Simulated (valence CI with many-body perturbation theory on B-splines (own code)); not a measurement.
# Level structure of Md LXXI

Computed by relativistic CI+MBPT: three valence electrons over a frozen Dirac-Fock core [Ar] 3d10, radial functions for each j: 9 s, 9 p, 8 d, 6 f, 3 g, 1 h, with the one-electron correlation potential Σ1 (screened to all orders), the two-electron term Σ2, the three-electron term Σ3, Breit, model QED; selected single and double excitations, second order for the rest, scaled by the run's own slope (own B-spline code, finite nucleus).

The last digits are not significant, and no measured levels were compared; by estimate large intervals hold to a few tenths of a per cent, small ones and those within an open d or f shell to about a per cent.

Levels 1 to 35 of 35, with energies above the lowest level, (4s^2 4p1/2) J=1/2. "Leading %" is the weight of the configuration and term that name the level; weights of strongly mixed levels are sums over their largest components and can fall short, so below about 35 % the name and the second component can differ from the true leading terms, or belong to a minority configuration. In the jj column 3d3/2^4 stands for four electrons in 3d with j = 3/2. Lifetimes count E1, E2, E3, M1 and M2 decay at the calculated energies, and are blank where another channel may lead or the interval is too uncertain; long ones can be off by a factor of two.

```tsv
No.	Configuration	Term	J	E (Ry)	Leading %	Second component	Lifetime	Leading jj
1	4s²4p	²P°	1/2	0.00	100			4s^2 4p1/2 (100 %)
2	4s4p²	⁴P	1/2	12.96	48	32 % 4s4p² ²S	10.5 ps	4s 4p1/2^2 (100 %)
3	4s²4p	²P°	3/2	38.92	100		516 ps	4s^2 4p3/2 (100 %)
4	4s4p²	⁴P	3/2	50.21	88	10 % 4s4p² ²D	9.22 ps	4s 4p1/2 4p3/2 (100 %)
5	4s4p²	²D	5/2	51.24	64	35 % 4s4p² ⁴P	24.5 ps	4s 4p1/2 4p3/2 (99 %)
6	4s4p²	²D	3/2	52.54	56	37 % 4s4p² ²P	156 fs	4s 4p1/2 4p3/2 (95 %)
7	4s4p²	²P	1/2	52.74	68	32 % 4s4p² ⁴P	89.3 fs	4s 4p1/2 4p3/2 (100 %)
8	4s²4d	²D	3/2	58.32	95		66.7 fs	4s^2 4d3/2 (95 %)
9	4p³	²P°	3/2	65.42	46	26 % 4p³ ²D°	221 fs	4p1/2^2 4p3/2 (94 %)
10	4s²4d	²D	5/2	65.72	99		741 fs	4s^2 4d5/2 (99 %)
11	4s4p4d	⁴F°	3/2	68.62	76	18 % 4s4p4d ²D°	2.08 ps	4s 4p1/2 4d3/2 (98 %)
12	4s4p4d	⁴F°	5/2	69.60	39	35 % 4s4p4d ²F°	9.51 ps	4s 4p1/2 4d3/2 (99 %)
13	4s4p4d	⁴D°	1/2	71.09	54	40 % 4s4p4d ²P°	72.0 fs	4s 4p1/2 4d3/2 (100 %)
14	4s4p4d	²P°	3/2	71.39	31	28 % 4s4p4d ⁴D°	59.3 fs	4s 4p1/2 4d3/2 (96 %)
15	4s4p4d	⁴P°	5/2	77.15	39	31 % 4s4p4d ⁴D°	766 fs	4s 4p1/2 4d5/2 (100 %)
16	4s4p4d	²F°	7/2	77.95	39	37 % 4s4p4d ⁴F°	898 fs	4s 4p1/2 4d5/2 (99 %)
17	4s4p4d	²F°	5/2	78.61	51	23 % 4s4p4d ²D°	812 fs	4s 4p1/2 4d5/2 (99 %)
18	4s4p4d	²P°	3/2	78.79	39	32 % 4s4p4d ²D°	508 fs	4s 4p1/2 4d5/2 (97 %)
19	4p²4d	²D	3/2	83.45	43	32 % 4p²4d ⁴F	3.03 ps	4p1/2^2 4d3/2 (99 %)
20	4s²4f	²F°	5/2	85.30	99		1.17 ps	4s^2 4f5/2 (99 %)
21	4s²4f	²F°	7/2	87.75	98		1.80 ps	4s^2 4f7/2 (98 %)
22	4s4p²	⁴P	5/2	89.67	64	36 % 4s4p² ²D	356 fs	4s 4p3/2^2 (99 %)
23	4s4p²	²S	1/2	91.61	67	20 % 4s4p² ⁴P	125 fs	4s 4p3/2^2 (100 %)
24	4p²4d	²D	5/2	91.83	35	18 % 4p²4d ⁴D	782 fs	4p1/2^2 4d5/2 (97 %)
25	4s4p²	²P	3/2	91.94	58	32 % 4s4p² ²D	60.8 fs	4s 4p3/2^2 (99 %)
26	4s4p4f	⁴G	5/2	96.61	67	12 % 4s4p4f ⁴F	974 fs	4s 4p1/2 4f5/2 (99 %)
27	4s4p4f	⁴G	7/2	97.45	38	28 % 4s4p4f ²G	1.08 ps	4s 4p1/2 4f5/2 (98 %)
28	4s4p4f	²D	5/2	97.98	29	24 % 4s4p4f ²F	1.03 ps	4s 4p1/2 4f5/2 (98 %)
29	4s4p4f	⁴F	3/2	98.03	48	40 % 4s4p4f ²D	834 fs	4s 4p1/2 4f5/2 (99 %)
30	4s4p4f	⁴D	7/2	99.24	38	27 % 4s4p4f ⁴F	1.95 ps	4s 4p1/2 4f7/2 (99 %)
31	4s4p4f	²G	9/2	100.09	41	32 % 4s4p4f ⁴G	2.12 ps	4s 4p1/2 4f7/2 (100 %)
32	4s4p4f	²G	7/2	100.37	44	27 % 4s4p4f ²F	1.79 ps	4s 4p1/2 4f7/2 (99 %)
33	4s4p4f	²D	5/2	100.55	42	30 % 4s4p4f ²F	1.40 ps	4s 4p1/2 4f7/2 (96 %)
34	4p³	⁴S°	3/2	103.83	54	44 % 4p³ ²D°	67.3 fs	4p1/2 4p3/2^2 (98 %)
35	4p³	²D°	5/2	103.97	92		98.9 fs	4p1/2 4p3/2^2 (92 %)
```

The ionisation energy to 4s² ¹S0 of the next ion comes out as 5683.8 eV (NIST: 5680 ± 60 eV (theoretical)). All 35 levels together are meant to be complete up to 104.10 Ry.

Run time: the run behind this took 48 s of wall time on one thread of Intel Xeon Platinum 8375C (Ice Lake). The host was shared, so the time is rough.
